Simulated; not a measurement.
```xyz
11

O    -0.556    0.515   -1.648
C    -1.131   -0.300   -0.703
F    -0.846   -1.646   -0.981
B    -0.438   -0.022    0.706
Si    1.560    0.214    0.881
Cl   -1.471    0.075    2.104
H    -1.063    0.479   -2.466
H    -2.226   -0.232   -0.708
H     2.303   -0.428   -0.232
H     1.835    1.678    0.866
H     2.032   -0.334    2.181
```

The species carries charge 0 and has multiplicity 1.

Task: List the B3LYP/def2-TZVPP orbital energies in eV. (An estimate is asked.)

Result: Computed: Occupied: -2763.12, -1798.67, -671.53, -521.60, -280.14, -257.88, -196.88, -196.80, -196.73, -185.33, -143.27, -98.58, -98.57, -98.57, -32.92, -29.08, -23.45, -19.12, -15.80, -15.14, -14.30, -14.01, -12.54, -11.65, -10.80, -10.19, -9.97, -9.70, -9.49, -9.36, -9.20, -7.83. Lowest empty: -2.43, 0.16, 0.83, 1.07, 1.25, 1.59, 1.78, 2.30.

B3LYP here is the variant with VWN-RPA as its local correlation; programs differ in this.
